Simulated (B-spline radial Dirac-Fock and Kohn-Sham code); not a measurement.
Elastic and transport cross sections of radon for electrons

These are calculated numbers from a B-spline atomic structure program; the model is relativistic (Dirac) partial waves in the static field of the Dirac-Fock atom with Furness-McCarthy exchange, without polarisation or absorption potentials. Below a few hundred eV the neglected polarisation potential matters, most of all at small angles. σ_tr1 and σ_tr2 weight the cross section with 1 − P₁ and 1 − P₂ of cos θ; "backward" is the share scattered beyond 90°.

```
energy (eV)  σ (a₀²)  σ_tr1 (a₀²)  σ_tr2 (a₀²)  σ/σ_tr1  backward (%)
         50     27.2         26.0         19.3     1.05            52
       54.3        ?            ?            ?        ?             ?
       54.9     25.2         23.5         18.3     1.07            51
       83.1     25.0         15.5         17.3     1.61            29
        100     26.5         12.8         16.8     2.08            20
        166     26.7         6.89         11.7     3.87           6.1
        200     25.3         5.63         9.72     4.49           4.8
        240     23.6         4.88         8.33     4.83           5.0
        248     23.3         4.79         8.14     4.86           5.1
        293     21.6         4.45         7.31     4.86           6.3
        300     21.4         4.41         7.20     4.84           6.5
        324     20.6         4.31         6.89     4.78           7.1
        347     20.0         4.24         6.62     4.71           7.7
        446     17.6         3.98         5.64     4.42           9.4
        500     16.6         3.85         5.18     4.32           9.8
        538     16.0         3.75         4.88     4.27            10
        648     14.6         3.46         4.12     4.21            10
        690     14.1         3.35         3.88     4.22            10
        903     12.4         2.83         2.93     4.37           9.5
       1000     11.8         2.63         2.62     4.49           9.3
```

Question: Fill in the row for 54.3 eV.

Answer: σ = 25.4 a₀², σ_tr1 = 23.8 a₀², σ_tr2 = 18.4 a₀², σ/σ_tr1 = 1.07, backward 51 %. The ratio σ/σ_tr1 is roughly the number of elastic collisions that randomise the direction.
